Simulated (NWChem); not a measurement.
# GaH₅O₃; SMILES of its parts O.[OH][GaH][OH]

```xyz
9

Ga     0.3619     0.0008    -0.2775
H      0.8348     0.0018    -1.7646
O      0.3347    -1.4844     0.7666
H      0.8133    -2.2496     0.4382
O      0.3286     1.4858     0.7667
H      0.8040     2.2530     0.4384
O     -1.7328    -0.0036     0.0113
H     -1.6940     0.7714     0.6020
H     -1.6907    -0.7785     0.6020
```
Atoms are numbered in this order, from 1.

Program: NWChem. Pople sets run with spherical d functions. STO-3G and 3-21G are far too small for this property and stand as cheap habits. All runs use the structure optimised with PBE0/def2-SVP. GIAO values for the isolated, static molecule; σ is the absolute isotropic shielding, δ = σ(reference) − σ with the isolated reference molecule computed at the same levels (1H: tetramethylsilane, 17O: water).

| level | σ Ga1 (ppm) | δ H2 (ppm) | δ O3 (ppm) | δ H4 (ppm) | δ O7 (ppm) | δ H8 (ppm) | relative time |
|---|---|---|---|---|---|---|---|
| KT2/pcSseg-1 | 1484.4 | 5.32 | 60.6 | 1.43 | 76.9 | 3.44 | 8 |
| Hartree-Fock/6-31G* | 1830.5 | 5.11 | 15.7 | 0.64 | 41.5 | 4.01 | 6 |
| PBE/pcSseg-1 | 1433.7 | 5.36 | 62.1 | 1.43 | 81.6 | 3.45 | 8 |
| BHandHLYP/pcSseg-1 | 1574.1 | 4.58 | 34.8 | 1.12 | 65.8 | 4.11 | 10 |
| Hartree-Fock/STO-3G | 1619.2 | 0.75 | -84.4 | -3.14 | -11.2 | 3.93 | 1 |

Times are rough ratios from one shared machine.
